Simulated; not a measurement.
Neutral polonium, 84 electrons, occupied as [Hg] 6p4.

Method: Dirac Kohn-Sham, PBE, spin-unpolarised, spherical densities, finite nucleus; open shells are shared between the two j in proportion to 2j + 1; Fermi nuclear charge, rms radius 5.5628 fm; computed with a radial shooting solver on a logarithmic mesh with Libxc functionals.

Energy parts (hartree):
part                       energy
total                 -22240.3734
kinetic                26096.2081
electron-nucleus      -56456.0277
Hartree                 8526.4414
exchange-correlation    -406.9952

Orbitals (lengths in bohr, moments of r in powers of bohr; <r^-3> diverges for s and p1/2; r(max) is where P^2 peaks; r(90%) holds 90 % of the orbital's charge):
orbital     occ.  eigenvalue (hartree)    r(max)  r(90%)  <r^-3>
1s1/2          2             -3418.966  0.009480  0.0285       -
2s1/2          2             -616.5380   0.05549   0.102       -
2p1/2          2             -592.9412   0.04041  0.0887       -
2p3/2          4             -502.6813   0.04836   0.101   25480
3s1/2          2             -149.6105    0.1562   0.248       -
3p1/2          2             -138.8636    0.1453   0.239       -
3p3/2          4             -118.5852    0.1612   0.263    6077
3d3/2          4             -100.9200    0.1250   0.237    1070
3d5/2          6             -96.63726    0.1293   0.243   863.6
4s1/2          2             -34.78561    0.3501   0.531       -
4p1/2          2             -30.07731    0.3472   0.538       -
4p3/2          4             -25.04673    0.3793   0.587    1516
4d3/2          4             -17.37442    0.3696   0.607   244.0
4d5/2          6             -16.43558    0.3793   0.623   192.2
4f5/2          6              -6.45831    0.3325   0.672   43.52
4f7/2          8              -6.23864    0.3369   0.682   41.14
5s1/2          2              -6.28630    0.7543    1.15       -
5p1/2          2              -4.62735    0.7871    1.23       -
5p3/2          4              -3.63079    0.8623    1.36   296.5
5d3/2          4              -1.28983    0.9819    1.72   33.68
5d5/2          6              -1.16343     1.011    1.79   25.88
6s1/2          2              -0.61678     1.791    3.00       -
6p1/2    1.33333              -0.27220     2.097    3.82       -
6p3/2    2.66667              -0.18331     2.395    4.47   24.44

The highest occupied level is 6p3/2 at -4.988 eV. Summed over all electrons, <r^2> = 76.64 bohr^2, which gives a Langevin (diamagnetic) susceptibility term of -60.7 x 10^-6 cm^3/mol. The electron density at the nucleus is 3.216e+06 e/bohr^3. The density falls to 0.001 e/bohr^3 at r = 4.74 bohr.

Timing: the calculation behind this took 0.19 s of wall time on one thread (processor not recorded).
